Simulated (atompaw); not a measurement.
## Logarithmic derivatives: K (Z = 19), PAW (atompaw)

K, PAW, made with atompaw 4.2.0.5 (LDA (PW92), scalar-relativistic). Core [Ne], reference 3s2 3p6 3d0 4s0 4p0 (charge +1). Waves: 3s (bound): rc 2.15 bohr; 4s (bound, empty): rc 1.75 bohr; 3p (bound): rc 1.75 bohr; 4p (bound, empty): rc 3.00 bohr; 3d (bound, empty): rc 3.00 bohr; 3d channel at 0.8 Ry: rc 3.00 bohr. Local part: ultrasoft scheme with l = 3 at 0.5 Ry, radius 2.70 bohr. Core correction: smooth core density matched at 1.85 bohr. Augmentation charge: sinc compensation charge, radius 2.45 bohr; PAW radius 3.00 bohr; waves and projectors: custom polynom gramschmidtortho.

The phase is arctan(r·u′/u) with u = r·R(r), unwrapped; energies in Ry, scanned from -5 to 5 Ry. A pole is an energy at which the radial function vanishes at the test radius. The pseudo phase is shifted by a multiple of π to meet the all-electron one at the reference energy, and phase errors are pseudo minus all-electron; the curves can meet again beyond the range given. Levels narrower than the energy grid can be missing from the lists of poles.

For each channel, where are the poles, and over which energies does the pseudopotential scatter like the atom?

```csv
channel,radius (bohr),reference energy (Ry),"poles, all-electron","poles, pseudo",unbroken range about the reference energy with phases within 0.05 rad,phase error 1 Ry above the reference energy (rad)
s,3.01,-0.45,"-3.00, 1.83","-3.00, 1.67",below 2.6,-0.010
p,3.01,-0.27,"-1.74, 2.57","-1.74, 2.33",below 3.1,-0.023
d,3.01,-0.29,"0.16, 3.64","0.17, 4.23",below 1.5,+0.000
```

Phases in the p channel:

```tsv
E (Ry)	all-electron	pseudo
-5.00	1.407	1.407
-4.76	1.402	1.402
-4.52	1.397	1.396
-4.28	1.390	1.390
-4.04	1.383	1.383
-3.80	1.375	1.374
-3.56	1.365	1.365
-3.32	1.354	1.353
-3.08	1.340	1.339
-2.84	1.321	1.321
-2.60	1.295	1.294
-2.36	1.249	1.248
-2.12	1.123	1.122
-1.88	-0.828	-0.829
-1.64	-1.672	-1.672
-1.40	-1.773	-1.774
-1.16	-1.831	-1.832
-0.92	-1.885	-1.886
-0.68	-1.948	-1.949
-0.44	-2.035	-2.035
-0.20	-2.170	-2.170
0.04	-2.410	-2.412
0.28	-2.876	-2.885
0.52	-3.555	-3.577
0.76	-4.047	-4.070
1.00	-4.302	-4.322
1.24	-4.442	-4.461
1.48	-4.529	-4.548
1.72	-4.589	-4.609
1.96	-4.633	-4.655
2.20	-4.668	-4.693
2.44	-4.698	-4.727
2.68	-4.724	-4.758
2.92	-4.748	-4.789
3.16	-4.771	-4.822
3.40	-4.795	-4.861
3.64	-4.820	-4.910
3.88	-4.848	-4.977
4.12	-4.881	-5.082
4.36	-4.924	-5.275
4.60	-4.982	-5.710
4.84	-5.069	-6.551
```

Cost: the atompaw run behind this took 1.6 s of wall time on one thread (processor not recorded).
